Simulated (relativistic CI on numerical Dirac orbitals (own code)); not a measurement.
**Energy levels of Mt56+**

Calculated at this level of theory: Dirac-Coulomb-Breit CI, KLI orbitals optimised for each configuration, model QED (radiative potential, 1s self-energy scaled to tabulated hydrogen-like ionisation energies), unscaled Slater integrals (own radial code, finite nucleus).

Configuration list (outside the closed core [Ar] 3d10 4p6 4d10): 4s2 4f7, 4s2 4f6 5s, 4s2 4f5 5s2, 4s 4f8, 4f9, 4f7 5s2. Levels of other configurations are missing.

The lowest level is 4s2 4f7 4D°_7/2, with 21 % of that term; Hund's rules for 4s2 4f7 give 8S° with J = 7/2, of which the calculation keeps J, while another term leads.

| No. | Configuration | Term | J | E (eV) | % | Lifetime (s) | jj configuration (%) |
| --- | --- | --- | --- | --- | --- | --- | --- |
| 1 | 4s2 4f7 | 4D° | 7/2 | 0.0000 | 21 |  | 4f7/2 (94) |
| 2 | 4s2 4f7 | 6P° | 7/2 | 26.8693 | 25 | 2.08e-06 | 4f5/2^5 4f7/2^2 (88) |
| 3 | 4s2 4f7 | 4H° | 9/2 | 34.4869 | 23 | 2.92e-06 | 4f5/2^5 4f7/2^2 (98) |
| 4 | 4s2 4f7 | 4F° | 5/2 | 34.7387 | 21 | 1.51e-06 | 4f5/2^5 4f7/2^2 (97) |
| 5 | 4s2 4f7 | 4K° | 17/2 | 36.1238 | 28 |  | 4f5/2^5 4f7/2^2 (98) |
| 6 | 4s2 4f7 | 2H° | 11/2 | 39.4246 | 21 | 1.23e-03 | 4f5/2^5 4f7/2^2 (96) |
| 7 | 4s2 4f7 | 2F° | 7/2 | 39.7156 | 17 | 2.40e-05 | 4f5/2^5 4f7/2^2 (92) |
| 8 | 4s2 4f7 | 2I° | 13/2 | 40.2640 | 24 | 3.28e-01 | 4f5/2^5 4f7/2^2 (97) |
| 9 | 4s2 4f7 | 4S° | 3/2 | 42.1800 | 20 | 2.49e-04 | 4f5/2^5 4f7/2^2 (89) |
| 10 | 4s2 4f7 | 2G° | 9/2 | 42.3190 | 19 | 3.06e-05 | 4f5/2^5 4f7/2^2 (96) |
| 11 | 4s2 4f7 | 4I° | 15/2 | 43.7140 | 22 | 4.75e-04 | 4f5/2^5 4f7/2^2 (94) |
| 12 | 4s2 4f7 | 4H° | 11/2 | 46.7902 | 20 | 2.80e-04 | 4f5/2^5 4f7/2^2 (93) |
| 13 | 4s2 4f7 | 4D° | 5/2 | 47.6722 | 20 | 2.26e-05 | 4f5/2^5 4f7/2^2 (91) |
| 14 | 4s2 4f7 | 4H° | 13/2 | 49.0736 | 20 | 6.76e-04 | 4f5/2^5 4f7/2^2 (94) |
| 15 | 4s2 4f7 | 4G° | 7/2 | 50.5985 | 20 | 5.03e-05 | 4f5/2^5 4f7/2^2 (92) |
| 16 | 4s2 4f7 | 4D° | 3/2 | 52.5959 | 30 | 5.76e-05 | 4f5/2^5 4f7/2^2 (86) |
| 17 | 4s2 4f7 | 4D° | 1/2 | 55.4395 | 59 | 1.70e-03 | 4f5/2^5 4f7/2^2 (87) |
| 18 | 4s2 4f7 | 2G° | 9/2 | 55.5380 | 23 | 1.62e-04 | 4f5/2^5 4f7/2^2 (90) |
| 19 | 4s2 4f7 | 8S° | 7/2 | 58.9341 | 31 | 9.52e-07 | 4f5/2^4 4f7/2^3 (81) |
| 20 | 4s2 4f7 | 2F° | 5/2 | 63.9715 | 35 | 1.74e-05 | 4f5/2^5 4f7/2^2 (74) |
| 21 | 4s2 4f7 | 6D° | 9/2 | 65.1103 | 26 | 1.44e-06 | 4f5/2^4 4f7/2^3 (97) |
| 22 | 4s2 4f7 | 6I° | 17/2 | 66.3858 | 33 | 2.12e-06 | 4f5/2^4 4f7/2^3 (96) |
| 23 | 4s2 4f7 | 6P° | 5/2 | 67.7436 | 34 | 9.17e-07 | 4f5/2^4 4f7/2^3 (90) |
| 24 | 4s2 4f7 | 6I° | 11/2 | 68.0009 | 35 | 2.11e-06 | 4f5/2^4 4f7/2^3 (95) |
| 25 | 4s2 4f7 | 6I° | 15/2 | 69.2859 | 32 | 2.78e-06 | 4f5/2^4 4f7/2^3 (92) |
| 26 | 4s2 4f7 | 6D° | 7/2 | 69.5132 | 25 | 1.55e-06 | 4f5/2^4 4f7/2^3 (91) |
| 27 | 4s2 4f7 | 6I° | 13/2 | 69.8002 | 37 | 2.94e-06 | 4f5/2^4 4f7/2^3 (92) |
| 28 | 4s2 4f7 | 2O° | 23/2 | 70.6951 | 45 |  | 4f5/2^4 4f7/2^3 (99) |
| 29 | 4s2 4f7 | 2M° | 19/2 | 71.0526 | 30 | 5.19e-06 | 4f5/2^4 4f7/2^3 (99) |
| 30 | 4s2 4f7 | 6F° | 3/2 | 71.5939 | 17 | 1.01e-06 | 4f5/2^4 4f7/2^3 (96) |
| 31 | 4s2 4f7 | 4H° | 13/2 | 73.1900 | 30 | 2.32e-06 | 4f5/2^4 4f7/2^3 (98) |
| 32 | 4s2 4f7 | 6D° | 1/2 | 73.4071 | 45 | 1.62e-06 | 4f5/2^4 4f7/2^3 (91) |
| 33 | 4s2 4f7 | 4K° | 11/2 | 73.7071 | 23 | 1.55e-06 | 4f5/2^4 4f7/2^3 (97) |
| 34 | 4s2 4f7 | 4G° | 9/2 | 73.8512 | 24 | 2.24e-06 | 4f5/2^4 4f7/2^3 (96) |
| 35 | 4s2 4f7 | 6G° | 7/2 | 73.9852 | 29 | 1.08e-06 | 4f5/2^4 4f7/2^3 (97) |
| 36 | 4s2 4f7 | 2N° | 21/2 | 74.1569 | 29 | 2.98e-03 | 4f5/2^4 4f7/2^3 (98) |
| 37 | 4s2 4f7 | 6P° | 3/2 | 75.1895 | 32 | 2.12e-06 | 4f5/2^4 4f7/2^3 (81) |
| 38 | 4s2 4f7 | 4L° | 15/2 | 75.4609 | 28 | 2.99e-06 | 4f5/2^4 4f7/2^3 (96) |
| 39 | 4s2 4f7 | 4H° | 11/2 | 75.7712 | 33 | 3.27e-06 | 4f5/2^4 4f7/2^3 (98) |
| 40 | 4s2 4f7 | 2F° | 5/2 | 76.0410 | 20 | 2.21e-06 | 4f5/2^4 4f7/2^3 (90) |
| 41 | 4s2 4f7 | 2G° | 9/2 | 77.1624 | 18 | 2.34e-06 | 4f5/2^4 4f7/2^3 (95) |
| 42 | 4s2 4f7 | 6G° | 11/2 | 77.7034 | 22 | 2.08e-06 | 4f5/2^4 4f7/2^3 (96) |
| 43 | 4s2 4f7 | 4K° | 15/2 | 77.8895 | 26 | 3.08e-06 | 4f5/2^4 4f7/2^3 (99) |
| 44 | 4s2 4f7 | 4G° | 7/2 | 77.9645 | 35 | 3.11e-06 | 4f5/2^4 4f7/2^3 (96) |
| 45 | 4s2 4f7 | 2I° | 13/2 | 78.3186 | 16 | 3.50e-06 | 4f5/2^4 4f7/2^3 (95) |

Energies count from the lowest computed level; ° marks odd parity; lifetimes are radiative, by E1, M1, E2, M2 decay to levels of this space only; some are left blank where a channel outside the calculation adds to the decay or the decay crosses a small, uncertain gap. Filled j subshells are mostly left out of the jj labels.

The mean weight of the leading LS term, summed over parents, in these 45 levels is 27 %, and that of the leading jj configuration (from the same eigenvectors) 93 %, so jj coupling describes them better and the LS labels are nominal.

At this charge energies of transitions that change n are usually good to better than 1 %, and those within a shell (Δn = 0) to a few per cent.

LS names give the leading component of a level, which can be under half, so a name can repeat, a term be missing and a line seem to break the LS rules.

Time and hardware: the calculation behind this took 1.5 s on one thread (processor not recorded).
